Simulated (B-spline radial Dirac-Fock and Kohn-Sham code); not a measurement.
Z = 96 (curium), transition energy 50 keV. Method: a Dirac-Hartree-Slater potential of the neutral atom with a Latter tail (no hole, which puts coefficients of high multipoles low close above an edge), finite nucleus with surface currents. Computed with a radial finite-basis atomic code. The K shell is not open to conversion at this energy. Subshells that would emit electrons below 1 keV are left out.

**Question.** A pure transition shows α(L) = 1680, L1/L2 = 14.2 and L1/L3 = 2.32. What is its multipolarity?
A. E4
B. M3
C. M1
D. M2
E. E1
F. E3
G. M4
H. E2

**Answer.** D. For comparison, α(L), L1/L2, L1/L3 are E1 0.644, 0.835, 0.806; E2 374, 0.0387, 0.0484; E3 16000, 0.0252, 0.0341; E4 296000, 0.0185, 0.0237; M1 40.3, 7.80, 194; M3 84200, 15.0, 0.212; M4 2.51e+06, 13.6, 0.0581.
